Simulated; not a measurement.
Basis sets compared for SiC4 (the lowest singlet isomer of a short search). Total charge 0; singlet. Geometry r2SCAN-D4/def2-SVP. The program on 4 threads of Intel Xeon 6975P-C on a shared host; times are rough, and most runs start from earlier orbitals.

```
atom    x (Å)    y (Å)    z (Å)
 Si1  -2.5866  -0.6191  -1.1991
  C2  -1.0723  -0.2575  -0.4941
  C3   0.0653   0.0153   0.0324
  C4   1.2238   0.2932   0.5675
  C5   2.3697   0.5680   1.0933
```

The structure comes from a short search, and lower isomers may exist.

Binding counts from free atoms (Si triplet, C triplet) in the same basis, without a counterpoise term.

| level | functions | energy (Eh) | HOMO (eV) | LUMO (eV) | binding per atom (eV) | wall time |
| --- | --- | --- | --- | --- | --- | --- |
| PBE-D4/def2-SVP | 74 | -441.1452 | -6.47 | -4.60 | 5.53 | 0.25 s |
| PBE-D4/def2-TZVP (with forces) | 161 | -441.4120 | -6.67 | -4.64 | 5.47 | 0.6 s |
| r2SCAN-D4/def2-TZVP | 161 | -441.6207 | -7.10 | -4.62 | 5.16 | 0.9 s |
| PBE0-D4/def2-SVP | 74 | -441.1558 | -7.77 | -3.97 | 5.23 | 0.3 s |
| PBE0-D4/def2-TZVP | 161 | -441.4212 | -7.77 | -3.99 | 5.17 | 0.85 s |

Estimate the rows for PBE-D4/def2-TZVPD, r2SCAN-D4/def2-TZVPD, PBE0-D4/def2-TZVPD.


| level | functions | energy (Eh) | HOMO (eV) | LUMO (eV) | binding per atom (eV) | wall time |
| --- | --- | --- | --- | --- | --- | --- |
| PBE-D4/def2-TZVPD | 191 | -441.4126 | -6.69 | -4.66 | 5.47 | 0.7 s |
| r2SCAN-D4/def2-TZVPD | 191 | -441.6210 | -7.11 | -4.62 | 5.16 | 1.2 s |
| PBE0-D4/def2-TZVPD | 191 | -441.4217 | -7.78 | -4.00 | 5.17 | 0.95 s |
